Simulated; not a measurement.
Consider the redistribution: `C=CC[SiH2]F` + `NCN[SiH3]` → `NC[SiH2]F` + `C=CCN[SiH3]`.

Calculated with an electronic-structure code (gas phase, PBE0-D4/def2-TZVP geometries, no zero-point term in ΔE). CCSD(T)/CBS adds triple-zeta CCSD(T) − MP2 to the extrapolated MP2 energy (def2 sets, frozen cores). Functionals use def2-TZVPP. B3LYP here is the variant with VWN-RPA as its local correlation; programs differ in this. One conformer a species, not always the lowest.

Problem. Is it downhill or uphill in electronic energy at CCSD(T)/CBS, and by how much? (An estimate is asked.)

Solution. The calculation gave: Uphill: ΔE = +30.6 kJ/mol.

Problem. What do these levels give: PBE-D4, PBE0-D4, ωB97X-V, B2PLYP, B3LYP, HF/def2-TZVPP, MP2/def2-TZVPP, CCSD/def2-TZVPP, CCSD(T)/def2-TZVPP, MP2/def2-QZVPP, HF/CBS(def2), CCSD/CBS(def2)? (Best estimate.)

Solution. The calculation gave: PBE-D4 31.8, PBE0-D4 32.2, ωB97X-V 29.7, B2PLYP 31.0, B3LYP 30.1, HF/def2-TZVPP 29.7, MP2/def2-TZVPP 33.1, CCSD/def2-TZVPP 30.5, CCSD(T)/def2-TZVPP 30.9, MP2/def2-QZVPP 32.9, HF/CBS(def2) 29.7, CCSD/CBS(def2) 30.1 kJ/mol.

Largest T1 diagnostic among the species: 0.011.

Wall times of runs on species here: PBE0-D4/def2-TZVP vibrational analysis (3 runs), 81 s to 4.2 min each. They ran on 2 to 4 threads of AMD EPYC 7R13 or Arm Neoverse V1 (where recorded), plus one NVIDIA H100 GPU for one of the runs. Some shared hosts and GPUs; development build.
